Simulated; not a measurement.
Ts, configuration [Rn] 5f14 6d10 7s1 7p6 (a chosen configuration; the ground configuration is not known). Calculated with a radial shooting solver on a logarithmic mesh with Libxc functionals: scalar-relativistic Kohn-Sham, PBE, spin-polarised, spherical densities, point nucleus; open shells are filled with parallel spins first (spin-orbit coupling, left out, can overturn this in heavy ions).

Unscreened Slater integrals over Kohn-Sham orbitals (cm^-1). They are taken over the spin-up orbitals.

| integral | value |
|---|---|
| F0(7p,7p) | 72016 |
| F2(7p,7p) | 39035 |
| F0(7p,7s) | 83653 |
| G1(7p,7s) | 38597 |
| F0(7p,6d) | 88244 |
| F2(7p,6d) | 30303 |
| G1(7p,6d) | 11879 |
| G3(7p,6d) | 9961.8 |
| F0(7p,6p) | 90907 |
| F2(7p,6p) | 22767 |
| G0(7p,6p) | 3379.0 |
| G2(7p,6p) | 4774.9 |
| F0(7s,7s) | 107950 |
| F0(7s,6d) | 121250 |
| G2(7s,6d) | 40930 |
| F0(7s,6p) | 128740 |
| G1(7s,6p) | 17781 |
| F0(6d,6d) | 147140 |
| F2(6d,6d) | 79474 |
| F4(6d,6d) | 54073 |
| F0(6d,6p) | 164370 |
| F2(6d,6p) | 83775 |
| G1(6d,6p) | 96083 |
| G3(6d,6p) | 61152 |
| F0(6p,6p) | 192390 |
| F2(6p,6p) | 105700 |

The calculation behind this needed 0.56 s of wall time on one thread (processor not recorded).
